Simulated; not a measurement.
Minus the highest occupied eigenvalue as an estimate of the ionisation energy, Bh to Bh16+. The LB94 potential has the -1/r tail that LDA and GGA lack but no energy functional. Calculated with a radial shooting solver on a logarithmic mesh with Libxc functionals: non-relativistic Kohn-Sham, LB94 model potential, spin-polarised, spherical densities, point nucleus; open shells are filled with parallel spins first (spin-orbit coupling, left out, can overturn this in heavy ions); relativity is left out, which matters for an element this heavy.

| species | configuration | HOMO | -e(HOMO) (eV) | <r> (bohr) | IE, NIST (eV) | kind |
|---|---|---|---|---|---|---|
| Bh | [Rn] 5f14 6d5 7s2 | 7s down | 7.032 | 3.65 | 7.7 | semi-emp. |
| Bh+ | [Rn] 5f14 6d4 7s2 | 7s down | 14.593 | 3.25 | 17.5 | semi-emp. |
| Bh2+ | [Rn] 5f14 6d4 7s1 | 7s up | 23.528 | 3.01 | 26.7 | semi-emp. |
| Bh3+ | [Rn] 5f14 6d4 | 6d up | 39.927 | 1.84 | 37.3 | semi-emp. |
| Bh4+ | [Rn] 5f14 6d3 | 6d up | 52.077 | 1.77 | 49.0 | semi-emp. |
| Bh5+ | [Rn] 5f14 6d2 | 6d up | 64.941 | 1.71 | 62.1 | semi-emp. |
| Bh6+ | [Rn] 5f14 6d1 | 6d up | 78.484 | 1.66 | 74.9 | semi-emp. |
| Bh7+ | [Rn] 5f14 | 6p | 129.67 | 1.35 | 134 | theory |
| Bh8+ | [Rn] 5f13 | 6p down | 148.21 | 1.32 | 148 | theory |
| Bh9+ | [Rn] 5f12 | 6p down | 167.31 | 1.29 | 178 | theory |
| Bh10+ | [Rn] 5f11 | 6p down | 186.95 | 1.26 | 198 | theory |
| Bh11+ | [Rn] 5f10 | 6p down | 207.10 | 1.24 | 228 | theory |
| Bh12+ | [Rn] 5f9 | 6p down | 227.73 | 1.21 | 255 | theory |
| Bh13+ | [Rn] 5f8 | 6p down | 248.82 | 1.19 | 281 | theory |
| Bh14+ | [Rn] 5f7 | 6p down | 270.36 | 1.17 | 318 | theory |
| Bh15+ | [Rn] 5f6 | 6p down | 292.99 | 1.15 | 337 | theory |
| Bh16+ | [Rn] 5f5 | 6p down | 316.08 | 1.13 | 374 | theory |

Reference values: NIST Atomic Spectra Database (exp. = measured, semi-emp. = semi-empirical, theory = theoretical value adopted there). Relativity is left out here, which matters for elements this heavy. Open shells are spherical and high-spin; term and fine-structure splittings are not resolved.

Timing: 17 timed runs behind this needed 0.18 to 2.8 s of wall time each (median 0.2 s), on one thread (processor not recorded).
